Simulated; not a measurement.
Values are calculated unless marked as measured or tabulated.
Valence configurations of Rn III. Level of theory: Dirac Kohn-Sham, BLYP, spin-unpolarised, spherical densities, finite nucleus; open shells fill j = l - 1/2 first; Fermi nuclear charge, rms radius 5.6915 fm (a radial shooting solver on a logarithmic mesh with Libxc functionals). Energies are relative to [Hg] 6p4; eigenvalues in eV.

valence                     E (eV)  e(4f5/2)  e(4f7/2)  e(5d3/2)  e(5d5/2)  e(6p1/2)
[Hg] 6p4                     0.000   -238.79   -231.75   -67.630   -63.188   -27.681
[Xe] 4f14 5d10 6s1.5 6p4.5   8.275   -239.81   -232.77   -68.555   -64.102   -28.174
[Xe] 4f14 5d10 6s1 6p5      16.639   -240.82   -233.78   -69.466   -65.001   -28.658
[Xe] 4f14 5d10 6p6          33.626   -242.80   -235.76   -71.249   -66.760   -29.597
[Xe] 4f14 5d9 6s2 6p5       41.722   -246.14   -239.09   -73.031   -68.436   -29.594
[Xe] 4f14 5d8 6s2 6p6       87.185   -253.52   -246.46   -78.359   -73.612   -31.452
[Xe] 4f13.5 5d10 6s2 6p4.5  106.83   -250.27   -243.14   -71.590   -66.964   -28.777
[Xe] 4f12.5 5d10 6s2 6p5.5  336.49   -273.65   -266.34   -79.631   -74.633   -30.951

NIST lists [Hg] 6p4 as the ground configuration; this level of theory agrees among the configurations tried. The energies are those of spherical spin-averaged densities, not of single terms.

Run times: 8 timed runs behind this took 0.24 to 0.26 s of wall time each (median 0.25 s), on one thread (processor not recorded).
